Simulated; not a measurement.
Consider the formal exchange of groups at a C–Al bond: `[CH3][Al]([F])[CH2]F` + `C#CO` → `CC#CO` + `F[CH2][AlH][F]`.

Program: an electronic-structure code. Geometries: PBE0-D4/def2-TZVP. ΔE: electronic, gas phase. CCSD(T)/CBS is the MP2 limit (def2-TZVPP, def2-QZVPP) plus CCSD(T) − MP2 in def2-TZVPP, frozen cores. This one scheme is used for every species. One conformer a species, not always the lowest.

`[CH3][Al]([F])[CH2]F`:

```xyz
10

C    -1.638    0.126   -0.606
Al   -0.125   -0.565    0.381
F    -0.290   -1.926    1.310
C     1.693    0.212    0.388
F     1.722    1.351   -0.429
H    -2.568    0.031   -0.040
H    -1.495    1.176   -0.872
H    -1.774   -0.431   -1.539
H     2.453   -0.485    0.016
H     2.022    0.512    1.391
```

`C#CO`:

```xyz
5

C    -0.039    0.980    0.526
C     0.046   -0.136    0.100
O     0.158   -1.372   -0.293
H    -0.115    1.972    0.899
H    -0.050   -1.443   -1.232
```

`CC#CO`:

Cartesian coordinates in Å:
```
C 0.972 0.843 0.565
C -0.088 0.045 -0.027
C -0.962 -0.616 -0.514
O -1.963 -1.265 -1.049
H 1.518 0.275 1.323
H 1.692 1.179 -0.186
H 0.561 1.731 1.053
H -1.729 -2.193 -1.165
```

`F[CH2][AlH][F]`:

Cartesian coordinates in Å:
```
F 0.618 1.774 -0.248
C 0.643 0.400 -0.475
Al -0.747 -0.570 0.537
F -1.773 0.267 1.515
H 0.533 0.233 -1.556
H 1.646 0.032 -0.220
H -0.920 -2.136 0.447
```

| species | CCSD(T)/CBS(def2) energy (Eh) |
| --- | --- |
| `[CH3][Al]([F])[CH2]F` | -520.79004 |
| `C#CO` | -152.38380 |
| `CC#CO` | -191.65012 |
| `F[CH2][AlH][F]` | -481.50843 |

Q: Work out ΔE.

A: ΔE = (-191.65012) + (-481.50843) − (-520.79004) − (-152.38380) = 0.01529 Eh = +40.1 kJ/mol.

Largest T1 diagnostic among the species: 0.013.

In def2-TZVPP, CCSD(T) changes the Hartree–Fock value by +10.7 kJ/mol (the triples alone add +1.3 kJ/mol) and MP2 changes it by +10.7 kJ/mol.

Wall-clock times of runs on species here (5 to 10 atoms): PBE0-D4/def2-TZVPP single point (4 runs), 0.45 to 2.5 s each on 2 to 4 threads; PBE0-D4/def2-TZVP relaxation (4 runs), 3.5 to 46 s each on 2 to 4 threads; CCSD(T)/def2-QZVPP single point, 33 s on 4 threads; PBE0-D4/def2-TZVP vibrational analysis (3 runs), 10 to 79 s each on 2 to 4 threads. They ran on various Arm Neoverse and Intel Xeon processors. The hosts were shared, and the program was a development build.
